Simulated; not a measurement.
Computed with an electronic-structure code on PBE0-D4/def2-TZVP structures; ΔE is electronic, products minus reactants. CCSD(T)/CBS adds triple-zeta CCSD(T) − MP2 to the extrapolated MP2 energy (def2 sets, frozen cores). This one scheme is used for every species. DFT in def2-TZVPP. Each species was taken in one conformer, which may not be the lowest.

Reaction (formal exchange of groups at the Al–O bond): `[AlH2][O]C=S` + `N[SiH](N)[SiH3]` → `N[Si](N)([AlH2])[SiH3]` + `OC=S`

(1) Is it downhill or uphill in electronic energy at CCSD(T)/CBS, and by how much? (An estimate is asked.)

(2) What do these levels give: ωB97M-V, PBE, r2SCAN, SCS-MP2/def2-TZVPP, HF/def2-QZVPP, CCSD/CBS(def2)? (Best estimate.)

Largest T1 diagnostic among the species: 0.018.

## Answers

(1) The program gave: Uphill: ΔE = +153.2 kJ/mol.

(2) Computed: ωB97M-V 157.0, PBE 128.0, r2SCAN 148.5, SCS-MP2/def2-TZVPP 165.7, HF/def2-QZVPP 180.6, CCSD/CBS(def2) 157.1 kJ/mol.

The D4 term adds −4.2 kJ/mol with B3LYP and −2.6 kJ/mol with PBE0; it sums over pairs of atoms, weighted by their polarisabilities, and B3LYP, whose exchange is more repulsive, gets the larger term. From PBE to PBE0 (25 % exact exchange), in def2-TZVPP and without D4, ΔE moves by +8.7 kJ/mol. In def2-TZVPP, CCSD(T) changes the Hartree–Fock value by −24.7 kJ/mol (the triples alone add −3.9 kJ/mol) and MP2 changes it by −15.6 kJ/mol.

B3LYP here is the variant with VWN-RPA as its local correlation; programs differ in this.

Wall-clock times of runs on species here (5 to 14 atoms): B97M-V/def2-TZVPP single point (3 runs), 2.8 to 10 s each; wB97M-V/def2-TZVPP single point (4 runs), 3.5 to 21 s each; PBE0-D4/def2-TZVP vibrational analysis (3 runs), 22 s to 2.1 min each; CCSD(T)/def2-TZVPP single point (4 runs), 5 s to 19 min each. They ran on 2 to 4 threads of various AMD EPYC, Arm Neoverse and Intel Xeon processors (where recorded). Some hosts were shared, and the program was a development build.
